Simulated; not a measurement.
A nudged elastic band was laid between two geometries of CH4 + CH4AlFS (13 atoms, charge 0, multiplicity 1).

The calculation used an electronic-structure code, UKS B3LYP-D4/def2-SVP.

```
movable images  : 7
climbing image  : yes
spring          : 5.0 eV/Å²
optimiser       : quadratic models (default)
start path      : through a guess of the saddle point
force threshold : 0.03 eV/Å
iteration limit : 60
end points      : relaxed
```

First end point:

```xyz
13
Properties=species:S:1:pos:R:3
Al 1.152 -0.243 0.069
S 1.882 -0.085 -1.991
C 0.211 -1.799 0.737
F 1.627 0.984 1.108
H -1.002 0.890 -1.070
C -1.484 1.271 -0.154
H 2.473 1.116 -1.782
H -0.246 -2.388 -0.076
H -0.580 -1.518 1.450
H 0.913 -2.463 1.273
H -2.017 2.198 -0.411
H -2.194 0.526 0.231
H -0.736 1.510 0.617
```

Last end point:

```xyz
13
Properties=species:S:1:pos:R:3
Al 0.169 0.082 0.496
S 1.196 0.248 -1.950
C 0.171 -1.862 0.728
F 1.505 0.900 1.143
H 0.860 1.548 -2.123
C -1.443 1.163 0.222
H 2.398 0.562 -1.412
H -0.507 -2.369 0.019
H -0.168 -2.135 1.743
H 1.176 -2.299 0.602
H -2.108 0.740 -0.552
H -2.041 1.221 1.150
H -1.208 2.202 -0.066
```

(1) What changes between the two ends?

(2) What energy profile does the band end with?

(3) What is the geometry of the highest image?

The band took 26 iterations and about 50 core-minutes.

Answers

(1) Bonds broken: H5–C6. Bonds formed: Al1–C6, S2–H5. CH4 + CH4AlFS becomes C2H8AlFS.

(2) The forces met the threshold. The highest image is number 4 of 0 to 8, 36.3 kcal/mol above the first end and 17.3 kcal/mol above the last; the last end lies 19.0 kcal/mol above the first. Neighbouring images differ by up to 1.4 eV, so the band resolves the path poorly. A vibrational analysis at the climbing image gives one clearly imaginary mode, 1056i cm⁻¹: a first-order saddle point. The orbitals stay closed-shell, which can raise the energy where a bond breaks towards radicals; this wasn't checked here.

| image | path coordinate (Å) | energy (kcal/mol) | H5–C6 (Å) | Al1–C6 (Å) | S2–H5 (Å) |
| --- | --- | --- | --- | --- | --- |
| 0 | 0.00 | 0.0 | 1.10 | 3.05 | 3.18 |
| 1 | 1.05 | 0.3 | 1.10 | 3.06 | 3.14 |
| 2 | 2.11 | 0.6 | 1.10 | 3.03 | 3.03 |
| 3 | 3.16 | 2.9 | 1.11 | 2.69 | 2.54 |
| 4 | 4.22 | 36.3 | 1.56 | 2.09 | 1.60 |
| 5 | 4.87 | 25.6 | 2.16 | 1.98 | 1.37 |
| 6 | 5.53 | 20.1 | 2.79 | 1.96 | 1.35 |
| 7 | 6.19 | 19.2 | 3.15 | 1.96 | 1.35 |
| 8 | 6.85 | 19.0 | 3.31 | 1.96 | 1.35 |

(3) 
```xyz
13
Properties=species:S:1:pos:R:3:forces:R:3
Al 0.527 -0.057 0.356 0.00 0.00 0.00
S 1.351 0.355 -1.887 0.00 0.00 0.00
C 0.022 -1.905 0.669 0.00 0.00 0.00
F 1.570 0.779 1.376 0.00 0.00 0.00
H 0.053 0.934 -1.145 0.00 0.00 0.00
C -1.082 1.191 -0.099 0.00 0.00 0.00
H 2.097 1.402 -1.462 0.00 0.00 0.00
H -0.604 -2.310 -0.143 0.00 0.00 0.00
H -0.547 -2.007 1.609 0.00 0.00 0.00
H 0.915 -2.547 0.753 0.00 0.00 0.00
H -1.920 0.735 -0.649 0.00 0.00 0.00
H -1.357 1.169 0.976 0.00 0.00 0.00
H -1.024 2.261 -0.353 0.00 0.00 0.00
```

The run took 13 min on 4 threads of Arm Neoverse N1, with other jobs on the host, peak memory 0.46 GiB.
